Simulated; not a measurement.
Results of a calculation; reference values are marked as such.
All-electron atom: K3+ in [Ne] 3s2 3p4 (the NIST ground configuration).

Code: a radial shooting solver on a logarithmic mesh with Libxc functionals. Model: non-relativistic Kohn-Sham, PBE, spin-polarised, spherical densities, point nucleus; open shells are filled with parallel spins first.

Energy parts (Ry):
part                       energy
total                 -1193.40301
kinetic                1192.27650
electron-nucleus      -2785.41528
Hartree                 463.84979
exchange-correlation    -64.11403

Orbitals (lengths in bohr, moments of r in powers of bohr; r(max) is where P^2 peaks):
orbital,occ.,eigenvalue (Ry),r(max)
1s up,1,-260.8463,0.05352
1s down,1,-260.8054,0.05352
2s up,1,-28.88665,0.3199
2s down,1,-28.85129,0.3201
2p up,3,-23.72192,0.2631
2p down,3,-23.67051,0.2633
3s up,1,-5.38596,1.056
3s down,1,-5.16685,1.057
3p up,3,-4.11455,1.105
3p down,1,-3.90564,1.108
3d up,0,-2.24234,1.190
3d down,0,-2.07078,1.206
4s up,0,-1.69640,2.743
4s down,0,-1.63651,2.781

The highest occupied level is 3p down at -53.139 eV. The density falls to 0.001 e/bohr^3 at r = 2.89 bohr. Virial ratio -V/T = 2.00094. For comparison, the ionisation energy in NIST's Atomic Spectra Database is 60.92 eV (semi-empirical). In exact Kohn-Sham theory the highest level is minus the ionisation energy, but local and semilocal functionals leave it too shallow, through self-interaction and a potential that decays too fast; potentials with the right tail come closer. The spin density at the nucleus is -0.1297 e/bohr^3 (1s -0.4073, 2s 0.1506, 3s 0.1270), a Fermi contact field of -6.8 T. The electron density at the nucleus is 4550 e/bohr^3. Spin moment in Bohr magnetons: 2.

Run time: the calculation behind this took 0.15 s on one thread (processor not recorded).
